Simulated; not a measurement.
Nudged elastic band run: BClF₂H₂S

The input (input.yaml):

```yaml
crystal:
  periodic: [false, false, false]
  atoms:
    - { symbol: B, position_ang: [0.01176, 0.52975, -0.145204] }
    - { symbol: F, position_ang: [-0.18261, 0.702787, 1.128139] }
    - { symbol: F, position_ang: [1.226439, 0.479612, -0.597568] }
    - { symbol: Cl, position_ang: [-1.351415, 0.484394, -1.246676] }
    - { symbol: S, position_ang: [0.016452, -2.753138, 0.638454] }
    - { symbol: H, position_ang: [-1.281479, -2.944193, 0.391519] }
    - { symbol: H, position_ang: [-0.171147, -2.441711, 1.922837] }
basis:
  gaussian: { orbitals: def2-SVP }
hamiltonian:
  xc: hf
neb:
  order_check: false
  images: 5
  f_tol: 0.05
  max_iterations: 60
  final_atoms:
    - { symbol: B, position_ang: [0.00945952, -0.55033309, -0.59439357] }
    - { symbol: F, position_ang: [-0.22369127, -0.00258143, 2.3829503] }
    - { symbol: F, position_ang: [1.12860457, 0.1157379, -0.57209391] }
    - { symbol: Cl, position_ang: [-1.44271739, 0.22824275, -1.20118518] }
    - { symbol: S, position_ang: [0.05933574, -2.28298908, -0.042362] }
    - { symbol: H, position_ang: [-1.23086088, -2.56567192, -0.22373206] }
    - { symbol: H, position_ang: [-0.03213029, -0.88490413, 2.3423174] }
  initial_path:
    images:
      - { positions_ang: [[0.01176, 0.52975, -0.145204], [-0.18261, 0.702787, 1.128139], [1.226439, 0.479612, -0.597568], [-1.351415, 0.484394, -1.246676], [0.016452, -2.753138, 0.638454], [-1.281479, -2.944193, 0.391519], [-0.171147, -2.441711, 1.922837]] }
      - { positions_ang: [[0.01581731, 0.35142523, -0.09478947], [-0.12269868, 0.46564726, 1.31069964], [1.21002134, 0.30980361, -0.61023926], [-1.42471604, 0.33400292, -1.14765571], [-0.09376393, -2.52177032, 0.65467259], [-1.14565395, -2.89951102, 0.14323079], [-0.17100606, -1.98209668, 1.83558242]] }
      - { positions_ang: [[0.01987462, 0.17310045, -0.04437494], [-0.06278736, 0.22850751, 1.49326029], [1.19360369, 0.13999522, -0.62291052], [-1.49801707, 0.18361185, -1.04863541], [-0.20397986, -2.29040264, 0.67089118], [-1.00982889, -2.85482903, -0.10505743], [-0.17086513, -1.52248236, 1.74832783]] }
      - { positions_ang: [[0.02393193, -0.00522432, 0.00603959], [-0.00287603, -0.00863223, 1.67582093], [1.17718603, -0.02981316, -0.63558179], [-1.57131811, 0.03322077, -0.94961512], [-0.31419579, -2.05903496, 0.68710978], [-0.87400384, -2.81014705, -0.35334564], [-0.17072419, -1.06286805, 1.66107325]] }
      - { positions_ang: [[0.0191078, -0.18692725, -0.1941048], [-0.07648111, -0.0066153, 1.91153072], [1.16099221, 0.01870386, -0.61441916], [-1.5284512, 0.0982281, -1.0334718], [-0.18968528, -2.13368633, 0.44395252], [-0.99295619, -2.72865534, -0.31014111], [-0.12452622, -1.00354674, 1.88815463]] }
      - { positions_ang: [[0.01428366, -0.36863017, -0.39424918], [-0.15008619, -0.00459836, 2.14724051], [1.14479839, 0.06722088, -0.59325653], [-1.48558429, 0.16323542, -1.11732849], [-0.06517477, -2.2083377, 0.20079526], [-1.11190854, -2.64716363, -0.26693658], [-0.07832826, -0.94422543, 2.11523602]] }
      - { positions_ang: [[0.00945952, -0.55033309, -0.59439357], [-0.22369127, -0.00258143, 2.3829503], [1.12860457, 0.1157379, -0.57209391], [-1.44271739, 0.22824275, -1.20118518], [0.05933574, -2.28298908, -0.042362], [-1.23086088, -2.56567192, -0.22373206], [-0.03213029, -0.88490413, 2.3423174]] }
```

Launched with:

```bash
$ dft run input.yaml --threads 1 --pin off --max-ram 2048MiB --backend cpu --events-out ev --progress --plain --runs-dir out
```

Output, in part (warnings, iteration lines, the closing report on the highest movable image, with atoms numbered from 0):

```
NEB end point (image 0): max|allowed force component| = 2.565e-2 eV/Å (the criterion of neb.relax_end_points is 1.000e-2)
NEB end point (image 6): max|allowed force component| = 2.131e-2 eV/Å (the criterion of neb.relax_end_points is 1.000e-2)
NEB iter   1: max|band force component| = 5.949e0 eV/Å  barrier→ = 5.8199 eV  barrier← = 4.7465 eV  Δτ_max = 0.1951 Å  (255 SCF iters)
NEB iter   2: max|band force component| = 3.517e0 eV/Å  barrier→ = 3.5543 eV  barrier← = 2.4810 eV  Δτ_max = 0.2000 Å  (198 SCF iters)
NEB iter   3: max|band force component| = 3.700e0 eV/Å  barrier→ = 3.0427 eV  barrier← = 1.9693 eV  Δτ_max = 0.0999 Å  (188 SCF iters)
NEB iter   4: max|band force component| = 2.430e0 eV/Å  barrier→ = 2.3130 eV  barrier← = 1.2397 eV  Δτ_max = 0.0998 Å  (177 SCF iters)
NEB iter   5: max|band force component| = 1.349e0 eV/Å  barrier→ = 1.9314 eV  barrier← = 0.8581 eV  Δτ_max = 0.1686 Å  (177 SCF iters)
NEB iter   6: max|band force component| = 7.690e-1 eV/Å  barrier→ = 1.9148 eV  barrier← = 0.8415 eV  Δτ_max = 0.1977 Å  (179 SCF iters)
NEB iter   7: max|band force component| = 8.096e-1 eV/Å  barrier→ = 1.9817 eV  barrier← = 0.9084 eV  Δτ_max = 0.0983 Å  (179 SCF iters)
NEB iter   8: max|band force component| = 3.445e0 eV/Å  barrier→ = 2.0107 eV  barrier← = 0.9374 eV  Δτ_max = 0.0499 Å  (178 SCF iters)
NEB iter   9: max|band force component| = 1.899e0 eV/Å  barrier→ = 1.9877 eV  barrier← = 0.9143 eV  Δτ_max = 0.1003 Å  (181 SCF iters)
NEB iter  10: max|band force component| = 9.530e-1 eV/Å  barrier→ = 2.0002 eV  barrier← = 0.9269 eV  Δτ_max = 0.1016 Å  (182 SCF iters)
NEB iter  11: max|band force component| = 5.045e0 eV/Å  barrier→ = 2.0098 eV  barrier← = 0.9365 eV  Δτ_max = 0.0500 Å  (181 SCF iters)
NEB iter  12: max|band force component| = 1.076e0 eV/Å  barrier→ = 2.0143 eV  barrier← = 0.9409 eV  Δτ_max = 0.1004 Å  (181 SCF iters)
NEB iter  13: max|band force component| = 8.449e-1 eV/Å  barrier→ = 1.8879 eV  barrier← = 0.8146 eV  CI = image 4  Δτ_max = 0.1928 Å  (180 SCF iters)
NEB iter  14: max|band force component| = 1.296e0 eV/Å  barrier→ = 2.2368 eV  barrier← = 1.1635 eV  CI = image 4  Δτ_max = 0.0946 Å  (185 SCF iters)
NEB iter  15: max|band force component| = 1.260e0 eV/Å  barrier→ = 2.3550 eV  barrier← = 1.2817 eV  CI = image 4  Δτ_max = 0.0481 Å  (182 SCF iters)
NEB iter  16: max|band force component| = 2.315e0 eV/Å  barrier→ = 2.3465 eV  barrier← = 1.2732 eV  CI = image 4  Δτ_max = 0.0239 Å  (181 SCF iters)
NEB iter  17: max|band force component| = 6.784e-1 eV/Å  barrier→ = 2.3311 eV  barrier← = 1.2578 eV  CI = image 4  Δτ_max = 0.0373 Å  (183 SCF iters)
NEB iter  18: max|band force component| = 2.527e-1 eV/Å  barrier→ = 2.3161 eV  barrier← = 1.2428 eV  CI = image 4  Δτ_max = 0.0313 Å  (183 SCF iters)
NEB iter  19: max|band force component| = 1.406e-1 eV/Å  barrier→ = 2.3145 eV  barrier← = 1.2412 eV  CI = image 4  Δτ_max = 0.0477 Å  (183 SCF iters)
NEB iter  20: max|band force component| = 7.679e-1 eV/Å  barrier→ = 2.3136 eV  barrier← = 1.2403 eV  CI = image 4  Δτ_max = 0.0237 Å  (186 SCF iters)
NEB iter  21: max|band force component| = 3.840e-1 eV/Å  barrier→ = 2.3133 eV  barrier← = 1.2400 eV  CI = image 4  Δτ_max = 0.0474 Å  (184 SCF iters)
NEB iter  22: max|band force component| = 7.667e-1 eV/Å  barrier→ = 2.3133 eV  barrier← = 1.2400 eV  CI = image 4  Δτ_max = 0.0175 Å  (185 SCF iters)
NEB iter  23: max|band force component| = 5.823e-1 eV/Å  barrier→ = 2.3133 eV  barrier← = 1.2400 eV  CI = image 4  Δτ_max = 0.0088 Å  (182 SCF iters)
NEB iter  24: max|band force component| = 4.124e-1 eV/Å  barrier→ = 2.3133 eV  barrier← = 1.2399 eV  CI = image 4  Δτ_max = 0.0174 Å  (184 SCF iters)
NEB iter  25: max|band force component| = 4.553e-1 eV/Å  barrier→ = 2.3133 eV  barrier← = 1.2399 eV  CI = image 4  Δτ_max = 0.0087 Å  (183 SCF iters)
NEB iter  26: max|band force component| = 1.118e-1 eV/Å  barrier→ = 2.3133 eV  barrier← = 1.2399 eV  CI = image 4  Δτ_max = 0.0077 Å  (185 SCF iters)
NEB iter  27: max|band force component| = 3.441e-2 eV/Å  barrier→ = 2.3133 eV  barrier← = 1.2399 eV  CI = image 4  Δτ_max = 0.0000 Å  (475 SCF iters)
Total energy: -29426.28693467 eV, -1081.3960989956 hartree
Atom 0 at    -0.011544    -0.299262    -0.052014 Å, force    -0.000036    -0.000068     0.000210 eV/Å
Atom 1 at    -0.235786    -0.033951     1.469225 Å, force     0.000040    -0.000169    -0.000057 eV/Å
Atom 2 at     1.170304     0.192016    -0.371169 Å, force    -0.000013     0.000079    -0.000081 eV/Å
Atom 3 at    -1.444473     0.228845    -0.982021 Å, force     0.000042     0.000024    -0.000046 eV/Å
Atom 4 at     0.104681    -2.272819     0.340066 Å, force    -0.000025     0.000004     0.000044 eV/Å
Atom 5 at    -1.179242    -2.585712     0.147832 Å, force     0.000001     0.000002    -0.000005 eV/Å
Atom 6 at    -0.135940    -1.171617     1.539582 Å, force    -0.000010     0.000128    -0.000065 eV/Å
Dipole moment:    -0.203866    -0.483582     0.296281 e Å
```

It converged. Neighbouring images differ by up to 1.4 eV, so the band resolves the path poorly. A vibrational analysis at the climbing image gives one clearly imaginary mode, 1607i cm⁻¹: a first-order saddle point. The orbitals stay closed-shell, which can raise the energy where a bond breaks towards radicals; this wasn't checked here.

Final band (atoms are numbered from 1 in the order of the input):

| image | path coordinate (Å) | energy (kcal/mol) | B1–F2 (Å) | S5–H7 (Å) | B1–S5 (Å) |
| --- | --- | --- | --- | --- | --- |
| 0 | 0.00 | 0.0 | 1.30 | 1.33 | 3.38 |
| 1 | 0.53 | 0.7 | 1.30 | 1.33 | 3.19 |
| 2 | 1.05 | 4.9 | 1.31 | 1.33 | 2.83 |
| 3 | 1.58 | 21.4 | 1.36 | 1.36 | 2.31 |
| 4 | 2.10 | 53.3 | 1.56 | 1.65 | 2.02 |
| 5 | 2.89 | 28.9 | 2.36 | 2.29 | 1.85 |
| 6 | 3.68 | 24.8 | 3.04 | 2.77 | 1.82 |

Run time: 3.6 min on 1 thread of Arm Neoverse V1, on a shared host, peak memory 0.17 GiB.
